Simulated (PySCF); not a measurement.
In(Cl)3(NH3) (Cl₃H₃InN), SMILES N.[Cl][In]([Cl])[Cl] (of its parts, which are bonded in the computed structure), neutral, multiplicity 1. Atoms are numbered in the order given.

```xyz
8

In     0.0000     0.0000     0.0740
Cl     2.0308     1.1725     0.3891
Cl     0.0000    -2.3449     0.3891
Cl    -2.0308     1.1725     0.3891
N      0.0000     0.0000    -2.2408
H     -0.8311     0.4798    -2.5948
H      0.0000    -0.9597    -2.5948
H      0.8311     0.4798    -2.5948
```

Geometry: B3LYP-D3(BJ)/def2-SVP. The structure was generated by enumeration; whether it is a known compound was not checked. The def2 effective core potentials stand for the cores of In; spin–orbit coupling is left out.

Calculation: HF/def2-TZVP in PySCF.

Symmetry labels are those of the subgroup Cs that the program uses (full group C3v).

Computed valence orbital energies around the gap with their symmetry:
| orbital | symmetry | energy (eV) |
|---|---|---|
| HOMO−7 | A' | -13.22 |
| HOMO−6 | A" | -13.22 |
| HOMO−5 | A' | -12.38 |
| HOMO−4 | A' | -12.24 |
| HOMO−3 | A" | -12.24 |
| HOMO−2 | A' | -12.06 |
| HOMO−1 | A" | -12.06 |
| HOMO | A" | -12.05 |
| LUMO | A' | 1.49 |
| LUMO+1 | A' | 1.86 |
| LUMO+2 | A' | 2.80 |
| LUMO+3 | A" | 2.80 |
